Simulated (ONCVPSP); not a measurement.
# Pu, ONCV: configuration errors across variants

* Element: Pu (Z = 94)
* Generator: ONCVPSP 4.0.1
* Type: optimised norm-conserving Vanderbilt (ONCV)
* Functional: PBE
* Relativity: scalar-relativistic
* Frozen core: [Xe] 4f14 5d10
* Valence charge: 16
* Reference configuration: 5f6 6s2 6p6 7s2
* Partial waves: 6s+7s: rc 2.30 bohr, ncon 4, nbas 7, qcut 4.1 1/bohr, 2 projectors; 6p: rc 2.70 bohr, ncon 4, nbas 7, qcut 4.7 1/bohr, 2 projectors, debl 1.1 Ha; d scattering state at 0.02 Ha: rc 2.65 bohr, ncon 4, nbas 9, qcut 3.1 1/bohr, 2 projectors, debl 2.6 Ha; 5f: rc 1.60 bohr, ncon 3, nbas 8, qcut 9.6 1/bohr, 2 projectors, debl 3.5 Ha
* Local potential: polynomial inside 1.55 bohr (lpopt 1, dvloc0 0 Ha)
* Core correction: none

In the d channel the program set the typed energies aside and used 0.050, 2.650 Ha.

All-electron excitation energies from the reference (eV): (1) 5f6 6s2 6p6 7s1 6.329; (2) 5f6 6s2 6p6 7s0 18.049; (3) 5f6 6s2 6p6 6d1 7s0 8.528.

Errors AE − PS in meV (a dash: test not solved or not reliable):

```json
{"change": "base", "(1)": "-3.5", "(2)": "-7.8", "(3)": "-13", "bound ghosts": "none", "GHOST(+) flags above zero": "s"}
{"change": "s: qcut 2.6", "(1)": "-3.4", "(2)": "-7.0", "(3)": "-15", "bound ghosts": "none", "GHOST(+) flags above zero": "s"}
{"change": "s: qcut 2.9", "(1)": "-3.4", "(2)": "-7.0", "(3)": "-15", "bound ghosts": "none", "GHOST(+) flags above zero": "s"}
{"change": "s: qcut 3.2", "(1)": "-3.4", "(2)": "-7.1", "(3)": "-15", "bound ghosts": "none", "GHOST(+) flags above zero": "s"}
{"change": "s: qcut 3.6", "(1)": "-3.4", "(2)": "-7.3", "(3)": "-14", "bound ghosts": "none", "GHOST(+) flags above zero": "s"}
{"change": "s: qcut 4.2", "(1)": "-3.5", "(2)": "-7.9", "(3)": "-13", "bound ghosts": "none", "GHOST(+) flags above zero": "s"}
{"change": "s: qcut 4.5", "(1)": "-3.6", "(2)": "-8.3", "(3)": "-12", "bound ghosts": "none", "GHOST(+) flags above zero": "s"}
{"change": "s: qcut 4.8", "(1)": "-3.7", "(2)": "-8.8", "(3)": "-12", "bound ghosts": "none", "GHOST(+) flags above zero": "s"}
{"change": "s: qcut 5.7", "(1)": "-3.9", "(2)": "-9.8", "(3)": "-11", "bound ghosts": "none", "GHOST(+) flags above zero": "s"}
{"change": "s: qcut 6.1", "(1)": "-3.9", "(2)": "-10", "(3)": "-10", "bound ghosts": "none", "GHOST(+) flags above zero": "s"}
```

**Question.** Give the same row for: s: qcut 5.3.

**Answer.** -3.8, -9.4, -11; bound ghosts: none; GHOST(+) flags above zero: s.

Time and hardware: 11 timed runs behind this took 7.3 to 8.7 s of wall time each (median 8.1 s), on one thread (processor not recorded).
